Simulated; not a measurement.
Mo10+, 32 electrons, occupied as [Ne] 3s2 3p5 3d10 4s2 4p3 (not the ground configuration). Method: scalar-relativistic Kohn-Sham, LDA (Slater exchange, Perdew-Wang correlation), spin-polarised, spherical densities, finite nucleus; open shells are filled with parallel spins first (spin-orbit coupling, left out, can overturn this in heavy ions); Fermi nuclear charge, rms radius 4.4091 fm; computed with a radial shooting solver on a logarithmic mesh with Libxc functionals.

Unscreened Slater integrals over Kohn-Sham orbitals (eV). They are taken over the spin-up orbitals.

| integral | value |
|---|---|
| F0(4p,4p) | 23.480 |
| F2(4p,4p) | 12.470 |
| F0(4p,4s) | 24.092 |
| G1(4p,4s) | 16.501 |
| F0(4p,3d) | 29.980 |
| F2(4p,3d) | 7.8001 |
| G1(4p,3d) | 2.6013 |
| G3(4p,3d) | 2.5475 |
| F0(4p,3p) | 29.774 |
| F2(4p,3p) | 8.0857 |
| G0(4p,3p) | 2.1530 |
| G2(4p,3p) | 2.5855 |
| F0(4s,4s) | 24.771 |
| F0(4s,3d) | 31.256 |
| G2(4s,3d) | 2.8260 |
| F0(4s,3p) | 31.038 |
| G1(4s,3p) | 2.7648 |
| F0(3d,3d) | 61.214 |
| F2(3d,3d) | 30.330 |
| F4(3d,3d) | 19.309 |
| F0(3d,3p) | 58.969 |
| F2(3d,3p) | 28.542 |
| G1(3d,3p) | 33.180 |
| G3(3d,3p) | 21.160 |
| F0(3p,3p) | 57.722 |
| F2(3p,3p) | 29.076 |

Derived for the open shells (J is the average intra-shell exchange parameter used in DFT+U). 3p: J = F2/5 = 5.815 eV. 4p: J = F2/5 = 2.494 eV.

Run time: the calculation behind this took 0.16 s (wall time) on one thread (processor not recorded).
